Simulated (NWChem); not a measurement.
```json
[
 {"": "A", "SMILES": "B[SeH]", "formula": "BH3Se", "geometry optimised at": "PBE-D3(BJ)/def2-SVP"},
 {"": "B", "SMILES": "CC(=O)C1CC1", "formula": "C5H8O", "geometry optimised at": "PBE0/def2-SVP"},
 {"": "C", "SMILES": "Fc1ccccc1", "formula": "C6H5F", "geometry optimised at": "PBE0/def2-SVP"},
 {"": "D", "SMILES": "FC1=CCC=C1", "formula": "C5H5F", "geometry optimised at": "PBE0/def2-SVP"}
]
```

Rank by dipole moment, lowest first, as NWChem gives it at B3LYP/6-31G*. Flexible species stand in one conformer each, which need not be the lowest.

A (0.72 D), C (1.24 D), D (1.64 D), B (2.70 D)
